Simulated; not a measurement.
Reactions of `C[SiH2][AlH][O][SiH3]`.

Gas-phase electronic energies from the program, PBE0-D4/def2-TZVP geometries. CBS: MP2 limit from def2 TZ/QZ plus the TZ coupled-cluster correction, frozen cores. This one scheme is used for every species. DFT in def2-TZVPP. Elements past krypton have def2 core potentials. For Ge, Sb, Sn outer-core shells are correlated without core-valence functions, which leaves a few kJ/mol of doubt a bond. Scalar relativity is left out up to krypton. Each species was taken in one conformer, which may not be the lowest.

```json
{"reaction": "`C[SiH2][AlH][O][SiH3]` + `BN[SiH3]` → `BN([SiH3])[SiH2]C` + `[AlH2][O][SiH3]`", "CCSD(T)/CBS(def2) (eV)": "-0.50"}
{"reaction": "`C[SiH2][AlH][O][SiH3]` + `[OH][GeH]([OH])[OH]` → `C[O][GeH]([OH])[OH]` + `[SiH3][O][AlH][SiH3]`", "CCSD(T)/CBS(def2) (eV)": "0.97"}
{"reaction": "`C[SiH2][AlH][O][SiH3]` + `[NH2][SnH2][OH]` → `C[O][SnH2][NH2]` + `[SiH3][O][AlH][SiH3]`", "CCSD(T)/CBS(def2) (eV)": "?"}
{"reaction": "`C[SiH2][AlH][O][SiH3]` + `OC(F)(F)F` → `C[SiH2]OC(F)(F)F` + `[AlH2][O][SiH3]`", "CCSD(T)/CBS(def2) (eV)": "-0.98"}
{"reaction": "`C[SiH2][AlH][O][SiH3]` + `[CH3][Al]([F])[F]` → `[CH3][AlH][SiH2]C` + `[F][Al]([F])[O][SiH3]`", "CCSD(T)/CBS(def2) (eV)": "0.25"}
{"reaction": "`C[SiH2][AlH][O][SiH3]` + `[OH][SbH2]` → `[SiH3][O][SbH2]` + `C[SiH2][AlH][OH]`", "CCSD(T)/CBS(def2) (eV)": "0.09"}
{"reaction": "`C[SiH2][AlH][O][SiH3]` + `N#CO` → `N#CO[SiH3]` + `C[SiH2][AlH][OH]`", "CCSD(T)/CBS(def2) (eV)": "0.17"}
{"reaction": "`C[SiH2][AlH][O][SiH3]` + `[CH3][GeH2][SH]` → `[CH3][AlH][O][SiH3]` + `C[SiH2][GeH2][SH]`", "CCSD(T)/CBS(def2) (eV)": "?"}
```

**Question.** Fill in the missing values. (Estimate.)

**Answer.** Computed: `C[SiH2][AlH][O][SiH3]` + `[NH2][SnH2][OH]` → `C[O][SnH2][NH2]` + `[SiH3][O][AlH][SiH3]`: +0.92 eV; `C[SiH2][AlH][O][SiH3]` + `[CH3][GeH2][SH]` → `[CH3][AlH][O][SiH3]` + `C[SiH2][GeH2][SH]`: -0.32 eV.

Largest T1 diagnostic: 0.014, for `[OH][SbH2]`.

Wall times of runs on species here (4 to 15 atoms): PBE0-D4/def2-TZVPP single point (22 runs), 0.8 to 9.5 s each on 2 to 4 threads, plus one NVIDIA H100 GPU for 2 of the runs; PBE0-D4/def2-TZVP vibrational analysis (18 runs), 22 s to 3.6 min each on 2 to 4 threads, plus one NVIDIA H100 GPU for one of the runs. They ran on various AMD EPYC, Arm Neoverse and Intel Xeon processors (where recorded). Some hosts and some GPUs were shared, so the times are rough. The program was a development build.
